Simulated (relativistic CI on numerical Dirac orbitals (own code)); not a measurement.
## What each ingredient does to the levels of Mt⁶²⁺

Base calculation: Dirac-Coulomb-Breit CI, orbitals from a KLI potential per configuration, model QED (radiative potential, 1s self-energy scaled to tabulated hydrogen-like ionisation energies), unscaled Slater integrals.

CI space (outside the closed core [Ar] 3d10): 4s2 4p6 4d10 4f, 4s2 4p6 4d9 4f2, 4s2 4p5 4d10 4f2, 4s2 4p6 4d10 5s, 4s2 4p6 4d10 5p, 4s 4p6 4d10 4f2, 4s2 4p6 4d9 4f 5s, 4s2 4p6 4d10 5d, 4s2 4p6 4d9 4f 5p, 4s2 4p6 4d10 5f, 4s2 4p6 4d10 5g, 4s2 4p5 4d10 4f 5s, 4s2 4p6 4d10 6s, 4s2 4p6 4d9 4f 5f, 4s2 4p6 4d10 6p, 4s2 4p6 4d10 6d, 4s2 4p6 4d10 6f, 4s 4p6 4d10 5s2, 4s2 4p6 4d10 7s, 4s2 4p6 4d10 7p, 4s 4p6 4d10 4f 5p, 4s2 4p6 4d10 8s, 4s 4p6 4d10 5s 5d, 4p6 4d10 4f3, 4p6 4d9 4f4, 4p5 4d10 4f4, 4p6 4d9 4f3 5s. Double excitations out of closed p, d and f shells are left out; levels of such configurations are missing from the list, as are those of other unlisted configurations, and high levels can miss mixing partners. These lack a partner that the ground configuration has and come out too high: 4s2 4p6 4d9 4f 5p, 4s2 4p5 4d10 4f 5s, 4s2 4p6 4d9 4f 5f.

Variants: (1) only the first 3 configurations; (2) one mean potential for all configurations. Shifts of the energy above 4s2 4p6 4d10 4f 2F°_5/2, in eV, for the lowest level and the first level of each name with at least 55 % of one term (blank where a level changes its place among those of its configuration and J or its character, or is not in the variant):

```csv
Level,Base,Δ(1),Δ(2)
4s2 4p6 4d10 4f 2F°_5/2,0.000,0.000,0.000
4s2 4p6 4d10 4f 2F°_7/2,40.294,-0.003,+0.008
4s2 4p6 4d9 4f2 4F_3/2,369.703,+0.053,-0.336
4s2 4p6 4d9 4f2 4K_15/2,411.623,-0.012,-0.340
4s2 4p6 4d9 4f2 2L_17/2,419.168,-0.001,-0.340
4s2 4p6 4d9 4f2 2D_3/2,420.756,+0.068,-0.340
4s2 4p6 4d9 4f2 2K_15/2,433.568,+0.004,-0.340
4s2 4p6 4d9 4f2 2I_13/2,435.570,+0.094,-0.339
4s2 4p6 4d9 4f2 4K_17/2,451.656,-0.010,-0.344
```

At this charge energies of transitions that change n are usually good to better than 1 %, and those within a shell (Δn = 0) to a few per cent.

Ionisation energy from the two ground configurations alone: base 3992.15 eV.

LS names give the leading component of a level, which can be under half, so a name can repeat, a term be missing and a line seem to break the LS rules.

Timing: 3 timed runs behind this needed 0.26 to 3.7 s of wall time each, on one thread of Arm Neoverse V1. The hosts were shared, so the times are rough.
